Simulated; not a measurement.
The numbers below are computed, except where a source is named.
Neutral moscovium, configuration [Rn] 5f14 6d10 7s2 7p2.5 6f0.5 (fractional occupations, a model configuration). Code: a radial shooting solver on a logarithmic mesh with Libxc functionals. Model: Dirac Kohn-Sham, LDA (Slater exchange, Perdew-Wang correlation), spin-unpolarised, spherical densities, point nucleus; open shells fill j = l - 1/2 first.

Normalised radial functions P(r) = r R(r) (large component), r in bohr:

r	6p3/2	6f7/2
0.0007769	0.0024	0.0000
0.001141	0.0046	0.0000
0.001675	0.0090	0.0000
0.002458	0.0173	0.0000
0.003609	0.0323	0.0000
0.005299	0.0585	0.0000
0.00778	0.1006	0.0000
0.01151	0.1611	0.0000
0.0169	0.2240	0.0000
0.02482	0.2458	0.0000
0.03644	0.1507	0.0000
0.05349	-0.0965	0.0000
0.07853	-0.3234	0.0001
0.1153	-0.1552	0.0001
0.1693	0.3543	0.0002
0.2485	0.2872	0.0001
0.3649	-0.4984	-0.0001
0.5357	-0.3745	-0.0002
0.7865	0.7691	-0.0001
1.155	1.1019	0.0003
1.695	0.5336	0.0007
2.489	0.1097	0.0014
3.654	0.0084	0.0031
5.407	0.0002	0.0078
7.939	0.0000	0.0202
11.66	0.0000	0.0563
17.11	0.0000	0.1469
25.12	0.0000	0.2437
36.88	0.0000	0.1358
54.15	0.0000	0.0151
79.5	0.0000	0.0003

6p3/2: eigenvalue -75.166 eV, 4 radial nodes at r = 0.0470, 0.130, 0.288, 0.612 bohr, <r> = 1.14 bohr, 90 % of the charge inside 1.62 bohr. 6f7/2 (empty): eigenvalue -0.287 eV, 2 radial nodes at r = 0.284, 0.865 bohr, <r> = 27.0 bohr, 90 % of the charge inside 36.0 bohr.

Cost: the calculation behind this took 0.39 s (wall time) on one thread (processor not recorded).
